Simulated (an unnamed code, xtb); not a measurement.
**Ranking isomers of C2H10AsB**

3 gas-phase structures of C2H10AsB, from a drawn sample of its isomers (lower ones may exist). Each was relaxed with GFN2-xTB; where two conformers were screened, the lower at r2SCAN-D4/def2-SVP is listed:

A. `CC[BH2-][AsH3+]`, a singlet
B. `[BH3-][AsH+](C)C`, a singlet
C. `[BH3-][AsH2+]CC`, a singlet

Estimate their order in r2SCAN-D4/def2-SVP energy at these geometries, lowest first.

Calculated order at r2SCAN-D4/def2-SVP: B (0.0), C (7.2), A (10.1) kcal/mol.

Energies above the lowest of each column, in kcal/mol; the last columns are at PBE0-D4/def2-SVP geometries:

```
structure  GFN2-xTB  HF/STO-3G  r2SCAN-D4/def2-SVP  PBE0-D4/def2-SVP  CCSD(T)/def2-SVP + ΔMP2/def2-TZVPP
        B       0.0        0.0                 0.0               0.0                                 0.0
        C       0.4       10.1                 7.2               6.5                                 8.6
        A       5.8       15.5                10.1               8.2                                11.7
```

Every level run on B puts it lowest or level with the lowest. Some further structures that were screened fall inside this span and aren't listed. Flexible structures stand in one conformer each, not always the lowest. The ΔMP2 step shifts differences by up to 6.4 kcal/mol, which makes them less sure. ΔMP2 is the change of the MP2 energy from the smaller to the larger basis.

Programs: unnamed code, xtb 6.7.1.

Wall time of the runs with 14 atoms in the input: unnamed code (15 runs), 0.22 to 34 s each. They ran on 2 threads of Arm Neoverse V1. The times give a sense of scale. The hosts were shared, so the times are rough. The unnamed code was a development build.
